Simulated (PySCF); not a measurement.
Isomers of C4H9FSi.

All values: wB97X-D/def2-SVPD (PySCF) at GFN2-xTB geometries, gas phase, one conformer each. Core orbitals are frozen in the response; Δα² is half the sum of the squared differences of the principal polarisabilities.

Task: Rank by dipole moment, lowest first.
A. `[CH3:1][Si@H:2]1[CH2:3][C@H:4]([F:5])[CH2:6]1` with C1–Si2–C3–C4 104°, Si2–C3–C4–F5 130°, C3–C4–C6–Si2 -10°, C1–Si2–C6–C4 -104°
B. `[CH2:1]=[CH:2][CH2:3][Si@H:4]([CH3:5])[F:6]` with C1–C2–C3–Si4 107°, C2–C3–Si4–C5 -64°
C. `[CH3:1]/[C:2]([SiH3:3])=[CH:4]/[CH2:5][F:6]` with C2–C4–C5–F6 0°
D. `[CH3:1]/[C:2]([SiH3:3])=[CH:4]\[CH2:5][F:6]` with C2–C4–C5–F6 179°
E. `[CH2:1]=[C:2]([CH3:3])[SiH2:4][CH2:5][F:6]` with C1–C2–Si4–C5 120°, C2–Si4–C5–F6 67°

Result: E (1.33 D), B (1.68 D), D (1.95 D), C (2.17 D), A (2.52 D).

Task: Rank by HOMO–LUMO gap, highest first.
A. `[CH3:1]/[C:2]([SiH3:3])=[CH:4]\[CH2:5][F:6]` with C2–C4–C5–F6 179°
B. `[CH3:1][C@@H:2]1[CH2:3][SiH2:4][C@@H:5]1[F:6]` with C1–C2–C3–Si4 -101°, C2–C3–Si4–C5 -13°, C3–Si4–C5–F6 132°, C1–C2–C5–Si4 101°
C. `[CH3:1][C@@H:2]1[SiH2:3][CH2:4][C@@H:5]1[F:6]` with C1–C2–Si3–C4 -102°, C2–Si3–C4–C5 -13°, Si3–C4–C5–F6 138°, C1–C2–C5–C4 100°
D. `[CH2:1]=[C:2]([F:3])[CH2:4][CH2:5][SiH3:6]` with C1–C2–C4–C5 -106°, C2–C4–C5–Si6 -179°
E. `[F:1][SiH:2]1[CH2:3][CH2:4][CH2:5][CH2:6]1` with F1–Si2–C3–C4 -128°, Si2–C3–C4–C5 38°, C3–C4–C5–C6 -51°, C4–C5–C6–Si2 37°
F. `[CH3:1][Si@H:2]1[CH2:3][C@H:4]([F:5])[CH2:6]1` with C1–Si2–C3–C4 104°, Si2–C3–C4–F5 130°, C3–C4–C6–Si2 -10°, C1–Si2–C6–C4 -104°

Result: E (12.21 eV), F (12.07 eV), C (11.55 eV), B (11.32 eV), D (11.18 eV), A (10.85 eV).

All values together:

```
                 SMILES  μ (D)  HOMO (eV)  LUMO (eV)  α (Å³)  Δα (Å³)
   C[Si@H]1C[C@@H](F)C1   2.25      -9.93       2.17   10.72     2.47
C[C@@H]1C[SiH2][C@@H]1F   1.92      -9.58       1.74   10.72     2.17
    C[Si@H]1C[C@H](F)C1   2.52      -9.90       2.16   10.70     2.36
 C[C@@H]1[SiH2]C[C@H]1F   1.81      -9.74       1.79   10.77     2.04
       C/C([SiH3])=C/CF   2.17      -9.14       1.62   11.45     4.08
     FC[C@@H]1CC[SiH2]1   1.76      -9.74       1.83   10.76     1.95
         C=C(C)[SiH2]CF   1.33      -9.42       1.54   11.36     3.26
         C=CC[Si@H](C)F   1.68      -9.16       1.72   10.88     2.96
       C/C([SiH3])=C\CF   1.95      -9.30       1.55   11.53     4.56
           F[SiH]1CCCC1   2.00     -10.00       2.21   10.13     1.90
C[C@@H]1[SiH2]C[C@@H]1F   1.73      -9.71       1.84   10.71     1.93
         C=C(F)CC[SiH3]   1.32      -9.31       1.87   11.54     4.66
```

Conformers: `[CH3:1][Si@H:2]1[CH2:3][C@@H:4]([F:5])[CH2:6]1` with C1–Si2–C3–C4 127°, Si2–C3–C4–F5 -135°, C3–C4–C6–Si2 15°, C1–Si2–C6–C4 -127°; `[CH3:1][C@@H:2]1[CH2:3][SiH2:4][C@@H:5]1[F:6]` with C1–C2–C3–Si4 -101°, C2–C3–Si4–C5 -13°, C3–Si4–C5–F6 132°, C1–C2–C5–Si4 101°; `[CH3:1][Si@H:2]1[CH2:3][C@H:4]([F:5])[CH2:6]1` with C1–Si2–C3–C4 104°, Si2–C3–C4–F5 130°, C3–C4–C6–Si2 -10°, C1–Si2–C6–C4 -104°; `[CH3:1][C@@H:2]1[SiH2:3][CH2:4][C@H:5]1[F:6]` with C1–C2–Si3–C4 -132°, C2–Si3–C4–C5 12°, Si3–C4–C5–F6 -136°, C1–C2–C5–C4 140°; `[CH3:1]/[C:2]([SiH3:3])=[CH:4]/[CH2:5][F:6]` with C2–C4–C5–F6 0°; `[F:1][CH2:2][C@@H:3]1[CH2:4][CH2:5][SiH2:6]1` with F1–C2–C3–C4 64°, C2–C3–C4–C5 -136°, C3–C4–C5–Si6 13°, C4–C5–Si6–C3 -11°, C2–C3–Si6–C5 130°; `[CH2:1]=[C:2]([CH3:3])[SiH2:4][CH2:5][F:6]` with C1–C2–Si4–C5 120°, C2–Si4–C5–F6 67°; `[CH2:1]=[CH:2][CH2:3][Si@H:4]([CH3:5])[F:6]` with C1–C2–C3–Si4 107°, C2–C3–Si4–C5 -64°; `[CH3:1]/[C:2]([SiH3:3])=[CH:4]\[CH2:5][F:6]` with C2–C4–C5–F6 179°; `[F:1][SiH:2]1[CH2:3][CH2:4][CH2:5][CH2:6]1` with F1–Si2–C3–C4 -128°, Si2–C3–C4–C5 38°, C3–C4–C5–C6 -51°, C4–C5–C6–Si2 37°; `[CH3:1][C@@H:2]1[SiH2:3][CH2:4][C@@H:5]1[F:6]` with C1–C2–Si3–C4 -102°, C2–Si3–C4–C5 -13°, Si3–C4–C5–F6 138°, C1–C2–C5–C4 100°; `[CH2:1]=[C:2]([F:3])[CH2:4][CH2:5][SiH3:6]` with C1–C2–C4–C5 -106°, C2–C4–C5–Si6 -179°.

Cost: 12 timed runs behind this (TDDFT wB97X-D/def2-SVPD; inputs of 15 atoms) took 32 to 73 s of wall time each (median 41 s), on one thread of various Arm Neoverse and Intel Xeon processors (where recorded). Some hosts were shared with other jobs.
